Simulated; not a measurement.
A nudged elastic band was laid between two geometries of C2H7NOSi (12 atoms, charge 0, multiplicity 1).

These are results of an electronic-structure code, RKS PBE0-D4/6-31G*, not measurements.

* movable images: 5
* climbing image: yes
* spring: 5.0 eV/Å²
* optimiser: quadratic models (default)
* start path: through a guess of the saddle point
* force threshold: 0.03 eV/Å
* iteration limit: 60
* end points: relaxed

Image 0:

```xyz
12
Properties=species:S:1:pos:R:3
C -1.232 -0.113 1.464
O -0.036 0.436 0.957
C 0.556 -0.376 -0.008
N 0.005 -0.353 -1.369
Si 1.498 0.526 -1.329
H -1.064 -1.118 1.880
H -2.016 -0.183 0.695
H -1.578 0.551 2.259
H 0.759 -1.386 0.366
H -0.945 -0.032 -1.513
H 2.602 -0.012 -2.160
H 1.526 2.005 -1.209
```

Image 6:

```xyz
12
Properties=species:S:1:pos:R:3
C -1.166 -0.230 1.273
O -0.078 0.578 0.873
C 0.834 -0.075 0.074
N 0.400 -0.162 -1.366
Si 2.146 0.787 -1.034
H -0.822 -1.116 1.827
H -1.766 -0.566 0.414
H -1.795 0.379 1.926
H 1.059 -1.089 0.430
H -0.397 0.429 -1.573
H 0.311 -1.081 -1.787
H 1.352 2.091 -1.023
```

Task: What changes between the two ends?

Result: Bonds broken: Si5–H11. Bonds formed: N4–H11.

Task: What energy profile does the band end with?

Result: The run converged. The highest image is number 3 of 0 to 6, 1.86 eV above the first end and 1.62 eV above the last; the last end lies 0.25 eV above the first. A vibrational analysis at the climbing image gives one clearly imaginary mode, 1250i cm⁻¹: a first-order saddle point. The orbitals stay closed-shell, which can raise the energy where a bond breaks towards radicals; this wasn't checked here.

```tsv
image	path coordinate (Å)	energy (eV)	Si5–H11 (Å)	N4–H11 (Å)
0	0.00	0.00	1.48	2.74
1	0.63	0.26	1.46	2.53
2	1.26	1.21	1.47	2.11
3	1.89	1.86	1.58	1.50
4	2.52	0.99	2.09	1.04
5	3.15	0.41	2.51	1.01
6	3.78	0.25	2.72	1.01
```

Task: What is the geometry of the highest image?

Result: 
```xyz
12
Properties=species:S:1:pos:R:3:forces:R:3
C -1.217 -0.127 1.366 0.01 0.00 0.00
O -0.068 0.497 0.823 0.00 0.00 0.00
C 0.646 -0.353 -0.010 0.01 0.00 0.00
N 0.178 -0.529 -1.321 0.00 0.00 -0.01
Si 2.023 0.616 -1.036 0.00 0.00 0.00
H -0.949 -1.036 1.925 0.00 0.00 0.00
H -1.943 -0.395 0.587 0.00 0.00 0.00
H -1.671 0.593 2.050 0.00 0.00 0.00
H 0.953 -1.286 0.470 0.00 0.00 0.00
H -0.494 0.219 -1.524 0.00 0.00 0.00
H 1.336 -0.194 -2.210 0.00 0.00 0.00
H 1.282 1.939 -1.085 0.00 0.00 0.00
```

Task: What are the harmonic wavenumbers there?

Result: 1250i, 99, 189, 212, 351, 416, 512, 569, 667, 742, 848, 957, 1059, 1090, 1131, 1189, 1218, 1253, 1283, 1397, 1502, 1516, 1532, 1948, 2101, 3036, 3101, 3125, 3181, 3479 cm⁻¹.

Run time: 2.6 min on 2 threads of Arm Neoverse V2 (shared host), peak memory 0.2 GiB.
